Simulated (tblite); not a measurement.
Parent: `[O:1]=[CH:2][NH:3][C@H:4]1[CH:5]=[CH:6][CH2:7]1` with O1–C2–N3–C4 1°, C2–N3–C4–C5 135°, C5H7NO.

Structures optimised with GFN2-xTB, isolated species. One conformer each, not checked by frequencies here.

```
coordinate of the parent    value
                   O1=C2  1.205 Å
                   C2–N3  1.346 Å
                   N3–C4  1.438 Å
                   C4–C5  1.510 Å
                   C5=C6  1.329 Å
                   C6–C7  1.504 Å
                   C4–C7  1.559 Å
                O1–C2–N3   125.4°
                C2–N3–C4   122.5°
                N3–C4–C5   117.0°
                N3–C4–C7   116.8°
                C5–C4–C7    85.8°
                C4–C5–C6    94.0°
                C5–C6–C7    94.8°
                C4–C7–C6    85.5°
```

Problem. How does the shared frame change in `[O:1]=[CH:2][NH:3][C@@H:4]1[CH:5]=[CH:6][C@@H:7]1[CH2:8][OH:9]` with O1–C2–N3–C4 3°, C2–N3–C4–C5 -129°, C6–C7–C8–O9 -46°, C7–C8–O9–H 58°, C6H9NO2? Atoms pair as O1 = O1, C2 = C2, N3 = N3, C4 = C4, C5 = C5, C6 = C6, C7 = C7 (parent first).

Solution. 
| parent | relative | value in the relative | change |
| --- | --- | --- | --- |
| O1=C2 | O1=C2 | 1.206 Å | +0.001 |
| C2–N3 | C2–N3 | 1.344 Å | -0.002 |
| N3–C4 | N3–C4 | 1.434 Å | -0.004 |
| C4–C5 | C4–C5 | 1.512 Å | +0.002 |
| C5=C6 | C5=C6 | 1.330 Å | +0.001 |
| C6–C7 | C6–C7 | 1.509 Å | +0.005 |
| C4–C7 | C4–C7 | 1.569 Å | +0.010 |
| O1–C2–N3 | O1–C2–N3 | 125.6° | +0.2 |
| C2–N3–C4 | C2–N3–C4 | 122.3° | -0.2 |
| N3–C4–C5 | N3–C4–C5 | 118.1° | +1.1 |
| N3–C4–C7 | N3–C4–C7 | 117.0° | +0.2 |
| C5–C4–C7 | C5–C4–C7 | 85.6° | -0.2 |
| C4–C5–C6 | C4–C5–C6 | 94.2° | +0.2 |
| C5–C6–C7 | C5–C6–C7 | 94.8° | 0.0 |
| C4–C7–C6 | C4–C7–C6 | 85.3° | -0.2 |

Of the parent's bonds, C4–C7 changes most (+0.010 Å). Bonds of the relative outside the shared frame: C7–C8 1.529, C8–O9 1.411 Å.

Problem. How does the shared frame change in `[O:1]=[CH:2][NH:3][C@@H:4]1[CH:5]=[CH:6][C@@H:7]1[CH:8]=[O:9]` with O1–C2–N3–C4 5°, C2–N3–C4–C5 -135°, C6–C7–C8–O9 -76°, C6H7NO2? Atoms pair as O1 = O1, C2 = C2, N3 = N3, C4 = C4, C5 = C5, C6 = C6, C7 = C7 (parent first).

Solution. 
| parent | relative | value in the relative | change |
| --- | --- | --- | --- |
| O1=C2 | O1=C2 | 1.206 Å | +0.001 |
| C2–N3 | C2–N3 | 1.347 Å | +0.001 |
| N3–C4 | N3–C4 | 1.430 Å | -0.008 |
| C4–C5 | C4–C5 | 1.509 Å | -0.001 |
| C5=C6 | C5=C6 | 1.328 Å | -0.001 |
| C6–C7 | C6–C7 | 1.519 Å | +0.015 |
| C4–C7 | C4–C7 | 1.573 Å | +0.014 |
| O1–C2–N3 | O1–C2–N3 | 125.3° | -0.1 |
| C2–N3–C4 | C2–N3–C4 | 121.8° | -0.7 |
| N3–C4–C5 | N3–C4–C5 | 118.5° | +1.5 |
| N3–C4–C7 | N3–C4–C7 | 118.2° | +1.4 |
| C5–C4–C7 | C5–C4–C7 | 86.0° | +0.2 |
| C4–C5–C6 | C4–C5–C6 | 94.2° | +0.2 |
| C5–C6–C7 | C5–C6–C7 | 95.0° | +0.2 |
| C4–C7–C6 | C4–C7–C6 | 84.6° | -0.9 |

Of the parent's bonds, C6–C7 and C4–C7 change most and about equally (+0.014 to +0.015 Å). Bonds of the relative outside the shared frame: C7–C8 1.494, C8=O9 1.201 Å.

The numbers are calculated, not measured.

Timing: 3 timed runs behind this (GFN2-xTB geometry optimisation; inputs of 14 to 18 atoms) needed 1 to 2.8 s of wall time each, on one thread of Intel Xeon at 2.5 GHz. The hosts were shared, so the times are rough.
